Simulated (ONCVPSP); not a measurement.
What one change does to a pseudopotential (mendelevium, ONCV)

ONCVPSP 4.0.1 input, shortened (lines: element, Z, core and valence counts, functional; n l f; lmax; l rc ep ncon nbas qcut; lloc lpopt rc5 dvloc0; l nproj debl; icmod fcfact rcfact), revPBE, scalar-relativistic:

```
  Md 101.00   13    5  -102130      upf
    1    0    2.00
    2    0    2.00
    2    1    6.00
    3    0    2.00
    3    1    6.00
    3    2   10.00
    4    0    2.00
    4    1    6.00
    4    2   10.00
    4    3   14.00
    5    0    2.00
    5    1    6.00
    5    2   10.00
    5    3   13.00
    6    0    2.00
    6    1    6.00
    7    0    1.00
    7    1    1.00
    3
    0    2.15    0.00    4    7    4.60
    1    2.25    0.00    5    9    6.90
    2    2.40    0.08    4    7    4.60
    3    1.25    0.00    5    9   15.80
    3    5    1.25    0.00
    0    2    1.70
    1    3    3.50
    2    2    0.40
    3    0    0.30
    3    1.75    1.00
```

In the d channel the program set the typed energies aside and used 0.050, 0.450 Ha.

Change: f: rc 0.94.

Cutoffs: the cutoffs (Ha) at which the residual kinetic energy of the hardest occupied pseudo-wave falls to 1 and 0.1 mHa per electron; they do not see the model core or the augmentation charge, which bear on the density cutoff. Errors are all-electron minus pseudo energies relative to the spin-unpolarised reference configuration.

Q: What does the change do?

A: The potential gets harder (85 Ha and 96 Ha → 103 Ha and 119 Ha); the bound ghosts move from p, s to d, p, s; the lowest positive-energy flag moves from d at 3.4 eV to none; the errors of the 4 common tests hardly move. A smaller radius makes the pseudo-wave follow the all-electron one further in, where it bends more sharply, so more plane waves are needed.

| quantity | base | changed |
| --- | --- | --- |
| cutoff, loose | 85 Ha | 103 Ha |
| cutoff, tight | 96 Ha | 119 Ha |
| loose cutoff by channel | s 8.4 Ha, p 16 Ha, f 85 Ha | s 8.4 Ha, p 16 Ha, f 103 Ha |
| bound ghosts | s, p | s, p, d |
| GHOST(+) flags under 300 eV | d at 3.4 eV | none |
| error for 5f13 6s2 6p6 7s2 7p0, meV [ΔE -3.40 eV] | +2.9 | +2.9 |
| error for 5f13 6s2 6p6 7s1 7p0, meV [ΔE 3.29 eV] | -2.2 | -2.2 |
| error for 5f13 6s2 6p6 7s0 7p0, meV [ΔE 15.93 eV] | -10 | -10 |
| error for 5f13 6s2 6p6 6d0.5 7s1.5 7p0, meV [ΔE -1.57 eV] | +0.6 | +0.5 |
| s: phases at 2.19 bohr within 0.05 rad from the reference energy up to (Ha; the scan ends near 5) | 3.7 | 3.4 |
| p: phases at 2.28 bohr within 0.05 rad from the reference energy up to (Ha; the scan ends near 5) | to the end of the scan | to the end of the scan |
| d: phases at 2.44 bohr within 0.05 rad from the reference energy up to (Ha; the scan ends near 5) | to the end of the scan | to the end of the scan |
| rms error of d²Exc/dni dnj with the model core, mHa | 2.62 | 2.62 |

 A true bound ghost makes a file unfit for plane-wave use even where its test errors are small: the radial tests pick states by their node count and pass the ghost by.

Timing: of two timed runs behind this, the shorter needed 6.7 s of wall time and the longer 7.4 s, on one thread (processor not recorded).
